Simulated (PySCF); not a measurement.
`C[P+](C)(C)[O-]->[Ga]([F])([F])[F]`, C3H9F3GaOP

Cartesian coordinates in Å; atom numbers follow the order of the lines, from 1:
```xyz
18

Ga    0.793   -1.141   -2.276
O     0.734   -1.020   -0.375
P    -0.003    0.014    0.460
C     0.658    1.672    0.141
C     0.271   -0.436    2.197
C    -1.776   -0.013    0.084
H     0.186    2.413    0.780
H     0.478    1.912   -0.908
H     1.733    1.653    0.315
H     1.340   -0.429    2.396
H    -0.232    0.263    2.858
H    -0.112   -1.441    2.361
H    -1.898    0.225   -0.973
H    -2.151   -1.020    0.260
H    -2.320    0.703    0.694
F     2.482   -1.054   -2.642
F    -0.105    0.298   -2.751
F    -0.077   -2.600   -2.620
```

The calculation used GIAO PBE0/def2-SVP magnetisability, rotational g tensor and spin-rotation constants, non-relativistic, gas phase in PySCF. Geometry: GFN2-xTB.

The calculation is non-relativistic, which matters for the atoms heavier than Zn.

**Question.** How diamagnetic is it, and how anisotropic?

**Answer.** Isotropic -1784 × 10⁻³⁰ J/T², or -107.4 × 10⁻⁶ cm³/mol; principal values -1813, -1776, -1763 × 10⁻³⁰ J/T², anisotropy 45 × 10⁻³⁰ J/T² (root of half the summed squared differences of the principal values). The susceptibility is in cgs units.

**Question.** Split it along the inertial axes a, b, c into diamagnetic and paramagnetic parts about the centre of mass, with the quadrupole moment.

**Answer.** 
```
axis  χ (10⁻⁶ cm³/mol)  diamagnetic (10⁻⁶ cm³/mol)  paramagnetic (10⁻⁶ cm³/mol)  summed x² of all electrons (Å²)  quadrupole Θ (D Å)
   a            -108.9                      -827.2                        718.3                            354.4              +11.88
   b            -106.2                     -1895.5                       1789.3                            102.6               -5.90
   c            -107.2                     -1939.2                       1832.0                             92.3               -5.98
```
Anisotropies 2χaa − χbb − χcc = -4.3 and 2χbb − χaa − χcc = +3.7 × 10⁻⁶ cm³/mol. Θ is traceless in Buckingham's convention.

**Question.** And the rotational g tensor?

**Answer.** 
```
axis  rotational constant (GHz)        g  nuclear part  electronic part
   a                     1.6876  -0.0120        0.5575          -0.5695
   b                     0.6442  -0.0022        0.5393          -0.5415
   c                     0.6290  -0.0018        0.5395          -0.5414
```
Asymmetric top; isotopes 12C, 19F, 69Ga, 1H, 16O, 31P; no vibrational averaging.

Time and hardware: the PySCF run behind this (18 atoms in its input) took 85 s on one thread of Arm Neoverse N1, with a peak memory of 0.88 GiB. The host was shared with other jobs, which can slow a run.
